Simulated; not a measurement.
The numbers below are computed, except where a source is named.
C3+, configuration [He] 2s0.5 3s0.5 (fractional occupations, a model configuration). Level of theory: non-relativistic Kohn-Sham, LDA (Slater exchange, Perdew-Wang correlation), spin-polarised, spherical densities, point nucleus; open shells are filled with parallel spins first (a radial shooting solver on a logarithmic mesh with Libxc functionals).

Local quantities along the radius. ELF = 1/(1 + alpha^2) is the electron localisation function; alpha = (tau - tau_W)/tau_unif compares the Pauli kinetic energy density with that of the uniform gas (summed over spins).

r (bohr),ELF,alpha
0.01171,1.000,1.325e-06
0.01465,1.000,2.161e-06
0.01833,1.000,3.562e-06
0.02293,1.000,5.947e-06
0.02869,1.000,0.00001009
0.0359,1.000,0.00001747
0.04491,1.000,0.00003101
0.05664,1.000,0.00005811
0.07085,1.000,0.0001109
0.08864,1.000,0.0002225
0.1109,1.000,0.0004745
0.1387,1.000,0.001093
0.1736,1.000,0.002769
0.2172,1.000,0.007900
0.2717,0.999,0.02612
0.3399,0.990,0.1028
0.4252,0.814,0.4782
0.532,0.178,2.152
0.6656,0.053,4.212
0.8327,0.257,1.701
1.042,0.807,0.4886
1.303,0.523,0.9557
1.63,0.037,5.073
2.056,0.014,8.317
2.572,0.245,1.756
3.218,0.936,0.2605
4.026,0.997,0.05187
5.037,1.000,0.01413
6.302,1.000,0.004951
7.884,1.000,0.002105

On this mesh the ELF has minima near r = 0.67, 1.8 bohr, which separate the shells, and maxima near 1.0 (0.81).

The calculation behind this took 0.11 s of wall time on one thread of Arm Neoverse N1. The host was shared with other jobs, which can slow a run.
